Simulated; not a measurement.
Ideal-gas functions of `O[SiH2]B(O)F` at 600 K and 1 bar, from a frequency run at PBE0-D4/def2-TZVP.

Molar mass 93.93 g/mol, point group C1 (symmetry number 1), electronic degeneracy 1, moments of inertia 72.895, 211.555, 276.794 u Å². Harmonic wavenumbers (cm⁻¹, unscaled): 42, 97, 179, 279, 335, 384, 580, 592, 661, 732, 811, 886, 915, 954, 985, 1268, 1394, 2185, 2237, 3822, 3926.

Use S(trans) = R[1.5 ln M + 2.5 ln T − 1.1517]; rotational temperatures θ = 24.2544 K / I; S(rot) = R[ln(√π/σ · √(T³/θAθBθC)) + 1.5]; for each mode x = 1.438777 ν̃/T, S = R[x/(eˣ − 1) − ln(1 − e⁻ˣ)] and H = RT x/(eˣ − 1); 1 cm⁻¹ = 0.0119627 kJ/mol; R = 8.31446 J/(mol·K).

By hand: the entropy, in J/(mol·K).

Translation 180.0. Rotation: θ = 0.3327, 0.1146, 0.0876 K, giving 120.7. Vibration, mode by mode: 27.40, 20.46, 15.41, 11.81, 10.36, 9.29, 6.21, 6.07, 5.30, 4.63, 3.98, 3.45, 3.27, 3.04, 2.87, 1.68, 1.32, 0.28, 0.25, 0.01, 0.01, in all 137.1. Electronic 0.0. Sum 437.8 J/(mol·K).

By hand: H − E and G − E in kJ/mol, counted from the electronic energy.

Zero-point energy ½ × 23264 × 0.0119627 = 139.2; thermal vibration 40.0; translation, rotation and pV give 4 RT = 20.0. H − E = 199.2 kJ/mol, and G − E = 199.2 − 600 × 437.8/1000 = -63.5 kJ/mol.

Vibration gives 31 % of the entropy, 47.9 J/(mol·K) of it from the modes under 150 cm⁻¹: soft modes count most, and the harmonic formula is weakest for them. The sum counts one conformer and one mirror image; others add a mixing term.

Wall-clock times of runs on this molecule (9 atoms): PBE0-D4/def2-TZVP relaxation, 56 s; PBE0-D4/def2-TZVP vibrational analysis, 2.2 min. They ran on 2 threads of Arm Neoverse V2. The hosts were shared, so the times are rough. The program was a development build.
